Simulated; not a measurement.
## Reading a saddle point

A first-order saddle point of CH$_{9}$NOSi, singlet, PBE0-D4/def2-TZVP, with one imaginary mode of 1075i cm⁻¹:

| atom | x (Å) | y (Å) | z (Å) |
| --- | --- | --- | --- |
| Si1 | -0.1603 | 0.2295 | 1.2374 |
| N2 | 0.1254 | -0.5685 | -0.4281 |
| C3 | -0.8045 | -0.1958 | -1.4903 |
| H4 | -0.5582 | 1.6556 | 1.1812 |
| H5 | 0.5684 | -0.3379 | 2.4055 |
| H6 | -1.5212 | -0.4150 | 1.4648 |
| H7 | 1.1935 | 0.0281 | -0.2947 |
| O8 | 1.6643 | 0.8555 | 0.5285 |
| H9 | 0.1905 | -1.5768 | -0.3436 |
| H10 | -0.7518 | 0.8828 | -1.6450 |
| H11 | -1.8344 | -0.4543 | -1.2274 |
| H12 | -0.5417 | -0.6900 | -2.4274 |
| H13 | 2.4302 | 0.5868 | 1.0390 |

Computed with an electronic-structure code (basis: def2-TZVPP and def2-QZVPP); correlated methods freeze the cores. Extrapolation: Hartree–Fock as exp(−7.88 √X), correlation as X^−2.97.

Question: Which contacts change along the imaginary mode, and what lies on either side? (A judgement: the text doesn't fix the answer.)

Answer: By the calculation: The step is CH₇NSi ([CH3][NH][SiH3]) + H₂O → SiH₄O ([OH][SiH3]) + CH₅N ([CH3][NH2]), with the molecules in contact on both sides. Shortening one way: Si1–O8, N2–H7; lengthening the same way: Si1–N2, H7–O8.
```tsv
pair	one side (Å)	saddle (Å)	other side (Å)
Si1–O8	3.95	2.06	1.68
N2–H7	1.97	1.23	1.01
Si1–N2	1.73	1.87	2.25
H7–O8	0.97	1.26	2.57
```

Question: Which side is lower, and how far does the saddle lie above each? (To be estimated.)

Answer: The calculation gives: The side with Si1–O8, N2–H7 short is lower by 0.391 eV; the saddle lies 1.457 eV above it and 1.067 eV above the other (CCSD(T) at an estimated basis limit (MP2 extrapolated from triple and quadruple zeta, plus CCSD(T) − MP2 in triple zeta); electronic energies).

The T1 diagnostic stays at or below 0.011.

The step is the kind of ligand exchange by which a precursor binds to a hydroxyl group, or is hydrolysed, in atomic layer deposition of oxides.

Labels in which every atom is bracketed show which atoms are joined, not bond orders.

For scale, one of the runs: CCSD(T)/def2-TZVPP, 261 basis functions, launched by `dft run in.yaml --threads 4 --pin off --events-out ev --progress --plain --max-ram 9574MiB`. Time: 3.1 min of wall clock on 4 CPU threads of an Intel Xeon; the host was shared. Peak host memory: 6.3 GiB.
